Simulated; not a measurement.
Mc, configuration [Rn] 5f14 6d9 7s2 7p3 7d1 (a chosen configuration; the ground configuration is not known). Calculated with a radial shooting solver on a logarithmic mesh with Libxc functionals: scalar-relativistic Kohn-Sham, exchange-only r2SCAN, spin-polarised, spherical densities, finite nucleus; open shells are filled with parallel spins first (spin-orbit coupling, left out, can overturn this in heavy ions); meta-GGA in the generalised Kohn-Sham scheme; Fermi nuclear charge, rms radius 6.1 fm (estimated from 0.836 A^(1/3) + 0.57 fm). Some entries of the table are withheld. Estimate them.

| orbital | occ. | eigenvalue (eV) | <r> (bohr) |
|---|---|---|---|
| 1s up | 1 | -207066.3 | 0.009298 |
| 1s down | 1 | -207066.2 | 0.009298 |
| 2s up | 1 | -42794.65 | 0.03909 |
| 2s down | 1 | -42794.57 | 0.03909 |
| 2p up | 3 | -31489.29 | 0.04012 |
| 2p down | 3 | -31489.19 | 0.04012 |
| 3s up | 1 | -11578.96 | 0.1025 |
| 3s down | 1 | -11578.93 | 0.1025 |
| 3p up | 3 | -8569.236 | 0.1131 |
| 3p down | 3 | -8569.201 | 0.1131 |
| 3d up | 5 | -6841.609 | 0.1048 |
| 3d down | 5 | -6841.545 | 0.1048 |
| 4s up | 1 | -3374.259 | 0.2185 |
| 4s down | 1 | -3374.172 | 0.2185 |
| 4p up | 3 | -2400.212 | 0.2475 |
| 4p down | 3 | -2400.150 | 0.2475 |
| 4d up | 5 | -1740.930 | 0.2560 |
| 4d down | 5 | -1740.849 | 0.2560 |
| 4f up | 7 | -1143.750 | 0.2425 |
| 4f down | 7 | -1143.664 | 0.2425 |
| 5s up | 1 | -910.4936 | 0.4308 |
| 5s down | 1 | -910.2423 | 0.4309 |
| 5p up | 3 | -586.7258 | 0.5010 |
| 5p down | 3 | -586.5252 | 0.5010 |
| 5d up | 5 | -343.2703 | 0.5624 |
| 5d down | 5 | -343.0755 | 0.5622 |
| 6s up | 1 | -186.6379 | 0.8653 |
| 6s down | 1 | -186.0063 | 0.8644 |
| 5f up | 7 | -121.3089 | 0.6556 |
| 5f down | 7 | -121.0115 | 0.6549 |
| 6p up | 3 | -95.5583 | 1.078 |
| 6p down | 3 | -94.6377 | 1.076 |
| 6d up | 5 | -29.3485 | 1.450 |
| 6d down | 4 | -27.9159 | 1.425 |
| 7s up | 1 | -25.1825 | 2.027 |
| 7s down | 1 | -22.3665 | 1.955 |
| 7p up | 3 | -8.9017 | 2.908 |
| 7p down | 0 | -4.6126 | 2.945 |
| 7d up | 1 | -0.4510 | (1) |

Answer. 
(1) 7d up <r> (bohr): 8.849

Cost: the run behind this took 0.39 s (wall time) on one thread (processor not recorded).
